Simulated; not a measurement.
Molecular dynamics of H$_{3}$Ru$_{18}$C

input.yaml

```yaml
crystal:
  lattice:
    - [5.4, 0.0, 0.0]
    - [4.05, 7.014806, 0.0]
    - [0.0, 0.0, 18.2768]
  atoms:
    - { symbol: Ru, position: [0.0, 0.0, 0.0547142] }
    - { symbol: Ru, position: [0.5, 0.0, 0.0547142] }
    - { symbol: Ru, position: [0.0, 0.3333333, 0.0547142] }
    - { symbol: Ru, position: [0.5, 0.3333333, 0.0547142] }
    - { symbol: Ru, position: [0.0, 0.6666667, 0.0547142] }
    - { symbol: Ru, position: [0.5, 0.6666667, 0.0547142] }
    - { symbol: Ru, position: [-0.1666667, 0.2222222, 0.171715] }
    - { symbol: Ru, position: [0.3333333, 0.2222222, 0.171715] }
    - { symbol: Ru, position: [-0.1666667, 0.5555556, 0.171715] }
    - { symbol: Ru, position: [0.3333333, 0.5555556, 0.171715] }
    - { symbol: Ru, position: [-0.1666667, 0.8888889, 0.171715] }
    - { symbol: Ru, position: [0.3333333, 0.8888889, 0.171715] }
    - { symbol: Ru, position: [0.0, 0.0, 0.2887157] }
    - { symbol: Ru, position: [0.5, 0.0, 0.2887157] }
    - { symbol: Ru, position: [0.0, 0.3333333, 0.2887157] }
    - { symbol: Ru, position: [0.5, 0.3333333, 0.2887157] }
    - { symbol: Ru, position: [0.0, 0.6666667, 0.2887157] }
    - { symbol: Ru, position: [0.5, 0.6666667, 0.2887157] }
    - { symbol: C, position: [0.7702152, -0.0071328, 0.5150105] }
    - { symbol: H, position: [0.8431292, 0.0885527, 0.5347076] }
    - { symbol: H, position: [0.5538238, 0.0407951, 0.5347076] }
    - { symbol: H, position: [0.9129847, -0.1516752, 0.5347076] }
basis:
  ecutwfc: 420.0
kpoints:
  mp_grid: { grid: [3, 2, 1] }
hamiltonian:
  xc: pbe
  dispersion: d3bj
  pseudopotentials: { kind: paw, paw: { folder: soft_1 } }
scf:
  occupations: { method: fermi_dirac, width: 0.15 }
  lower_state_search: "off"
md:
  timestep: 0.5
  n_steps: 190
  ensemble: nve
  initial_velocities: zero
  seed: 271463
  initial_site_velocities:
    - { site: 18, velocity: [0.00775, 0.0, -0.021292] }
    - { site: 19, velocity: [0.00775, 0.0, -0.021292] }
    - { site: 20, velocity: [0.00775, 0.0, -0.021292] }
    - { site: 21, velocity: [0.00775, 0.0, -0.021292] }
  constraints: [{ sites: [0, 1, 2, 3, 4, 5] }]
```

Launched with:

```bash
$ dft run input.yaml --threads 4 --pin off --max-ram 10240MiB --backend cpu --events-out ev --progress --plain --runs-dir out
```

It starts from an unrelaxed structure (largest force component 1.55 eV/Å).

Output, in part (step lines):

```
md step     0: t =     0.00 fs  T =   193.4 K  F+E_penalty+E_count = -106109.59939426 eV  E_kin = 0.400017 eV  conserved = -106109.19937771 eV  (16 SCF iters)
[... lines left out ...]
```

The steps, from the saved trajectory:

```json
{"time (fs)": "0", "T (K)": "193", "potential energy less start (eV)": "0.000", "conserved less start (meV/atom)": "0.00"}
{"time (fs)": "3", "T (K)": "244", "potential energy less start (eV)": "-0.104", "conserved less start (meV/atom)": "-0.01"}
{"time (fs)": "6", "T (K)": "326", "potential energy less start (eV)": "-0.275", "conserved less start (meV/atom)": "-0.02"}
{"time (fs)": "9", "T (K)": "388", "potential energy less start (eV)": "-0.402", "conserved less start (meV/atom)": "-0.02"}
{"time (fs)": "12", "T (K)": "409", "potential energy less start (eV)": "-0.445", "conserved less start (meV/atom)": "-0.02"}
{"time (fs)": "15", "T (K)": "391", "potential energy less start (eV)": "-0.410", "conserved less start (meV/atom)": "-0.02"}
{"time (fs)": "18", "T (K)": "358", "potential energy less start (eV)": "-0.340", "conserved less start (meV/atom)": "-0.01"}
{"time (fs)": "21", "T (K)": "352", "potential energy less start (eV)": "-0.329", "conserved less start (meV/atom)": "0.00"}
{"time (fs)": "24", "T (K)": "409", "potential energy less start (eV)": "-0.446", "conserved less start (meV/atom)": "-0.01"}
{"time (fs)": "27", "T (K)": "508", "potential energy less start (eV)": "-0.650", "conserved less start (meV/atom)": "-0.01"}
{"time (fs)": "30", "T (K)": "607", "potential energy less start (eV)": "-0.856", "conserved less start (meV/atom)": "-0.02"}
{"time (fs)": "33", "T (K)": "690", "potential energy less start (eV)": "-1.027", "conserved less start (meV/atom)": "-0.02"}
{"time (fs)": "36", "T (K)": "737", "potential energy less start (eV)": "-1.124", "conserved less start (meV/atom)": "-0.02"}
{"time (fs)": "39", "T (K)": "743", "potential energy less start (eV)": "-1.138", "conserved less start (meV/atom)": "-0.01"}
{"time (fs)": "42", "T (K)": "766", "potential energy less start (eV)": "-1.185", "conserved less start (meV/atom)": "0.00"}
{"time (fs)": "45", "T (K)": "876", "potential energy less start (eV)": "-1.412", "conserved less start (meV/atom)": "0.00"}
{"time (fs)": "48", "T (K)": "1061", "potential energy less start (eV)": "-1.795", "conserved less start (meV/atom)": "-0.02"}
{"time (fs)": "51", "T (K)": "1217", "potential energy less start (eV)": "-2.117", "conserved less start (meV/atom)": "-0.03"}
{"time (fs)": "54", "T (K)": "1301", "potential energy less start (eV)": "-2.292", "conserved less start (meV/atom)": "-0.03"}
{"time (fs)": "57", "T (K)": "1325", "potential energy less start (eV)": "-2.341", "conserved less start (meV/atom)": "-0.02"}
{"time (fs)": "60", "T (K)": "1341", "potential energy less start (eV)": "-2.375", "conserved less start (meV/atom)": "-0.02"}
{"time (fs)": "63", "T (K)": "1344", "potential energy less start (eV)": "-2.380", "conserved less start (meV/atom)": "-0.04"}
{"time (fs)": "66", "T (K)": "1217", "potential energy less start (eV)": "-2.120", "conserved less start (meV/atom)": "-0.10"}
{"time (fs)": "69", "T (K)": "770", "potential energy less start (eV)": "-1.194", "conserved less start (meV/atom)": "-0.06"}
{"time (fs)": "72", "T (K)": "330", "potential energy less start (eV)": "-0.280", "conserved less start (meV/atom)": "0.07"}
{"time (fs)": "75", "T (K)": "572", "potential energy less start (eV)": "-0.783", "conserved less start (meV/atom)": "0.01"}
{"time (fs)": "78", "T (K)": "1177", "potential energy less start (eV)": "-2.036", "conserved less start (meV/atom)": "-0.12"}
{"time (fs)": "81", "T (K)": "1456", "potential energy less start (eV)": "-2.614", "conserved less start (meV/atom)": "-0.08"}
{"time (fs)": "84", "T (K)": "1455", "potential energy less start (eV)": "-2.609", "conserved less start (meV/atom)": "-0.03"}
{"time (fs)": "87", "T (K)": "1390", "potential energy less start (eV)": "-2.475", "conserved less start (meV/atom)": "-0.02"}
{"time (fs)": "90", "T (K)": "1328", "potential energy less start (eV)": "-2.347", "conserved less start (meV/atom)": "-0.02"}
{"time (fs)": "93", "T (K)": "1257", "potential energy less start (eV)": "-2.200", "conserved less start (meV/atom)": "-0.03"}
```

All steps were run. The conserved energy stayed within 0.13 meV per atom of its start (net change -0.015 meV per atom), so the integration is sound. A run of 0.095 ps of so small a system gives no equilibrium averages. Limits of this set-up: coarse k mesh, thin slab, slab without dipole correction, odd electron count without spin, a typed lattice constant that wasn't relaxed here.

Mean squared displacements from the first frame to the last: Ru 0.02 Å², C 3.90 Å², H 3.98 Å².

Last frame:

```xyz
22
Lattice="5.4000 0.0000 0.0000 4.0500 7.0148 0.0000 0.0000 0.0000 18.2768" Properties=species:S:1:pos:R:3
Ru 0.000 0.000 1.000
Ru 2.700 0.000 1.000
Ru 1.350 2.338 1.000
Ru 4.050 2.338 1.000
Ru 2.700 4.676 1.000
Ru 5.400 4.676 1.000
Ru 0.013 1.555 3.035
Ru 2.697 1.552 3.037
Ru 1.355 3.898 3.065
Ru 4.047 3.898 3.058
Ru 2.716 6.244 3.056
Ru 5.418 6.246 3.032
Ru 0.028 0.016 4.962
Ru 2.730 -0.015 5.123
Ru 1.354 2.361 5.095
Ru 4.052 2.382 5.082
Ru 2.682 4.651 5.092
Ru 5.414 4.644 5.090
C 4.175 -0.117 7.440
H 4.690 0.715 7.968
H 3.032 0.040 7.545
H 4.451 -1.104 7.882
```

Run time: 36 min on 4 threads of Arm Neoverse V2 (shared host), peak memory 2.3 GiB.
